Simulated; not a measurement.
## Nudged elastic band run: Si16As

Input file:

```yaml
crystal:
  lattice:
    - [0.0, 5.43, 5.43]
    - [5.43, 0.0, 5.43]
    - [5.43, 5.43, 0.0]
  atoms:
    - { symbol: Si, position: [0.00134511, 0.00176965, -0.00379407] }
    - { symbol: Si, position: [0.12128999, 0.12193022, 0.1284038] }
    - { symbol: Si, position: [0.00134155, 0.00177371, 0.50070537] }
    - { symbol: Si, position: [0.1251373, 0.12523885, 0.62482576] }
    - { symbol: Si, position: [-0.01150626, 0.50471727, 0.00340579] }
    - { symbol: Si, position: [0.12128747, 0.62942992, 0.12877211] }
    - { symbol: Si, position: [0.00136569, 0.49656615, 0.50104543] }
    - { symbol: Si, position: [0.12128107, 0.62943366, 0.6205414] }
    - { symbol: Si, position: [0.50407112, -0.01075038, 0.00335349] }
    - { symbol: Si, position: [0.62904113, 0.12184553, 0.12863593] }
    - { symbol: Si, position: [0.49648918, 0.00167152, 0.50093457] }
    - { symbol: Si, position: [0.62903679, 0.12184825, 0.62051257] }
    - { symbol: Si, position: [0.50416881, 0.50468141, 0.00378778] }
    - { symbol: Si, position: [0.62538149, 0.6261675, 0.12425949] }
    - { symbol: Si, position: [0.50415152, 0.50467676, 0.4874267] }
    - { symbol: Si, position: [0.62913909, 0.62936228, 0.62076865] }
    - { symbol: As, position: [0.37538804, 0.3761632, 0.87426032] }
magnetization:
  spin_polarized: true
basis:
  ecutwfc: 420.0
kpoints:
  mp_grid: { grid: [2, 2, 2] }
hamiltonian:
  xc: lda
  pseudopotentials: { kind: paw, paw: { folder: soft_1 } }
scf:
  occupations: { method: fermi_dirac, width: 0.02 }
  lower_state_search: "off"
neb:
  images: 5
  f_tol: 0.05
  initial_path: idpp
  max_iterations: 38
  optimiser: fire
  spring: 10.0
  final_atoms:
    - { symbol: Si, position: [-0.000864, 0.00108838, -1.778e-05] }
    - { symbol: Si, position: [0.12050283, 0.12165612, 0.12115626] }
    - { symbol: Si, position: [-0.00431803, -0.00357076, 0.50401605] }
    - { symbol: Si, position: [0.12050232, 0.121612, 0.63687021] }
    - { symbol: Si, position: [-0.00429701, 0.50460241, -0.00405763] }
    - { symbol: Si, position: [0.12042608, 0.63788307, 0.12088766] }
    - { symbol: Si, position: [-0.00430578, 0.50457306, 0.50385955] }
    - { symbol: Si, position: [0.12851195, 0.62415784, 0.62369973] }
    - { symbol: Si, position: [0.50331549, -0.00335296, -0.00382644] }
    - { symbol: Si, position: [0.63601977, 0.12174097, 0.1211874] }
    - { symbol: Si, position: [0.50332213, -0.00339812, 0.50401081] }
    - { symbol: Si, position: [0.623368, 0.12896016, 0.6238935] }
    - { symbol: Si, position: [0.50330265, 0.50464625, -0.00394522] }
    - { symbol: Si, position: [0.6233906, 0.62436549, 0.12853579] }
    - { symbol: Si, position: [0.499862, 0.50035093, 0.49990603] }
    - { symbol: Si, position: [0.62338975, 0.62431908, 0.62377581] }
    - { symbol: As, position: [0.2491129, 0.25104512, 1.25001855] }
  order_check: true
```

Command:

```bash
$ dft run input.yaml --threads 2 --pin off --max-ram 5120MiB --backend cpu --events-out ev --progress --plain --runs-dir out
```

Output, in part (warnings, iteration lines):

```
NEB end point (image 0): max|allowed force component| = 8.098e-3 eV/Å (the criterion of neb.relax_end_points is 1.000e-2)
NEB end point (image 6): max|allowed force component| = 1.006e-2 eV/Å (the criterion of neb.relax_end_points is 1.000e-2)
NEB iter   1: max|band force component| = 2.411e0 eV/Å  barrier→ = 0.6529 eV  barrier← = 0.6529 eV  Δτ_max = 0.0437 Å  (62 SCF iters)
NEB iter   2: max|band force component| = 1.334e0 eV/Å  barrier→ = 0.4204 eV  barrier← = 0.4204 eV  Δτ_max = 0.0672 Å  (32 SCF iters)
NEB iter   3: max|band force component| = 6.759e-1 eV/Å  barrier→ = 0.2814 eV  barrier← = 0.2814 eV  Δτ_max = 0.0600 Å  (34 SCF iters)
NEB iter   4: max|band force component| = 1.044e0 eV/Å  barrier→ = 0.2452 eV  barrier← = 0.2452 eV  Δτ_max = 0.0048 Å  (34 SCF iters)
NEB iter   5: max|band force component| = 9.530e-1 eV/Å  barrier→ = 0.2406 eV  barrier← = 0.2406 eV  Δτ_max = 0.0091 Å  (20 SCF iters)
NEB iter   6: max|band force component| = 7.765e-1 eV/Å  barrier→ = 0.2325 eV  barrier← = 0.2325 eV  Δτ_max = 0.0126 Å  (25 SCF iters)
NEB iter   7: max|band force component| = 5.315e-1 eV/Å  barrier→ = 0.2225 eV  barrier← = 0.2225 eV  Δτ_max = 0.0148 Å  (26 SCF iters)
NEB iter   8: max|band force component| = 3.431e-1 eV/Å  barrier→ = 0.2123 eV  barrier← = 0.2123 eV  CI = image 5  Δτ_max = 0.0152 Å  (26 SCF iters)
[... lines left out ...]
NEB iter  38: max|band force component| = 5.307e-2 eV/Å  barrier→ = 0.1234 eV  barrier← = 0.1234 eV  CI = image 5  Δτ_max = 0.0171 Å  (25 SCF iters)
Error: NEB band did not converge after 38 iterations: max|band force component| = 5.31e-2 eV/Å (threshold 5.0e-2); raise `neb.max_iterations` in a new run, which can start from the last band evaluated (`neb.initial_path`, with `crystal.atoms` and `neb.final_atoms` set to its first and last images), …
```

The run ended unconverged. The band didn't meet its force threshold, so its energies are provisional: the largest band force was still 0.05 eV/Å, and over the last iterations the top stayed at 0.12 eV. Inner images lie below an end point, which means an intermediate or an end that isn't the lowest structure nearby. Limits of this set-up: coarse k mesh, PAW files made for another functional.

Final band (atoms are numbered from 1 in the order of the input):

```
image  path coordinate (Å)  energy (eV)  Si15–As17 (Å)  Si4–As17 (Å)
    0                 0.00        0.000           2.43          4.70
    1                 0.50        0.076           2.47          4.31
    2                 1.01        0.005           2.82          3.82
    3                 1.51       -0.155           3.13          3.29
    4                 2.01       -0.066           3.67          2.89
    5                 2.51        0.123           4.20          2.54
    6                 3.14        0.000           4.70          2.43
```

Run time: 12 min on 2 threads of Arm Neoverse V1, with other jobs on the host, peak memory 1.4 GiB.
